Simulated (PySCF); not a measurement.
The numbers are results of ωB97X-D3(BJ)/def2-TZVP // PBE0-D3(BJ)/def2-TZVP in PySCF, not measurements. All species are isolated molecules in the gas phase. One relaxed conformer stands for a flexible species; it need not be the lowest. Excitations are Tamm–Dancoff values on a coarser integration grid. The basis has no diffuse functions, so Rydberg states are missing or too high.

Reference species (SMILES): `B=BN=C` (neutral, multiplicity 1).

- S1 excitation (TDA): 0.60 eV
- HOMO–LUMO gap: 6.72 eV
- HOMO: -7.30 eV

After one change: the S1 excitation (TDA) goes up by 3.90 eV; the HOMO–LUMO gap increases by 3.97 eV; the HOMO falls by 4.23 eV.

Q: Which change was made? The new species is one of these.
(A) `B=NB=C`
(B) `NC1=BB1`
(C) `BBC#N`
(D) `[H]/B=C\B=N`

A: C, `BBC#N`
